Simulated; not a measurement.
The americium ion Am59+, 36 electrons, occupied as [Kr]. All-electron calculation, Dirac Kohn-Sham, PBE, spin-unpolarised, spherical densities, finite nucleus; Fermi nuclear charge, rms radius 5.9048 fm. Program: a radial shooting solver on a logarithmic mesh with Libxc functionals.

Radial electron density D(r) = 4 pi r^2 rho(r):

r (bohr),D(r) (e/bohr)
0.00108,30.10
0.001373,40.36
0.001731,52.77
0.0022,68.31
0.002797,86.26
0.003528,105.0
0.004485,123.9
0.005701,139.6
0.007247,148.9
0.00914,149.7
0.01162,142.9
0.01477,134.0
0.01863,132.4
0.02368,145.1
0.0301,168.2
0.03796,182.7
0.04826,172.1
0.06135,145.5
0.07737,138.7
0.09836,160.0
0.125,161.3
0.1577,113.6
0.2005,63.22
0.2548,49.04
0.3214,36.52
0.4086,13.71
0.5194,2.068
0.655,0.1169
0.8327,0.001599

D(r) has 3 maxima, at r = 0.00830, 0.0392, 0.113 bohr, and minima at 0.0172, 0.0726 bohr, inside which lie 2.09, 10.86 electrons.

The calculation behind this took 0.08 s (wall time) on one thread (processor not recorded).
